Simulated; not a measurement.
Someone meant to run MP2/3-21G on propyne (C3H4), singlet, geometry from GFN2-xTB.

The program was given this input:
Input:
```yaml
crystal:
  periodic: [true, true, true]
  atoms:
    - {symbol: C, position_ang: [0.00251601, -0.00427449, 0.21384286]}
    - {symbol: C, position_ang: [-0.01028846, -0.01351722, 1.40987627]}
    - {symbol: C, position_ang: [0.00901665, 0.01179166, -1.23156806]}
    - {symbol: H, position_ang: [-0.03481017, -0.01436157, 2.45813969]}
    - {symbol: H, position_ang: [-0.01568984, 1.04063331, -1.59024389]}
    - {symbol: H, position_ang: [0.90833899, -0.47377787, -1.60942938]}
    - {symbol: H, position_ang: [-0.86530420, -0.51649354, -1.61137288]}
basis:
  gaussian:
    orbitals: 3-21G.json
magnetization: {spin_polarized: false}
correlation: {method: mp2}
```
The basis file holds 3-21G in the JSON format of the Basis Set Exchange.

What the program printed (banner, timings and long lists left out):

```
Error: YAML parse error: error: line 2 column 3: crystal: missing field `lattice` (a structure is typed as `lattice` and `atoms`, a molecule's as `atoms` in Å alone, or read from a run's directory, `checkpoint`)
 --> <input>:2:3
  |
1 | crystal:
2 |   periodic: [true, true, true]
  |   ^ crystal: missing field `lattice` (a structure is typed as `lattice` and `atoms`, a molecule's as `atoms` in Å alone, or read from a run's directory, `checkpoint`)
3 |   atoms:
4 |     - {symbol: C, position_ang: [0.00251601, -0.00427449, 0.2138428…
  |
```

Why isn't this the intended calculation, and what should change?

periodic was left true beside a Gaussian basis. The program stops before any SCF cycle: `Error: YAML parse error: error: line 2 column 3: crystal: missing field 'lattice' (a structure is typed as 'lattice' and 'atoms', a molecule's as 'atoms' in Å alone, or read from a run's directory, 'checkpoint')`. Mend: periodic: [false, false, false].
```diff
 crystal:
-  periodic: [true, true, true]
+  periodic: [false, false, false]
   atoms:
```
The mended run converges to -115.49370 Eh.
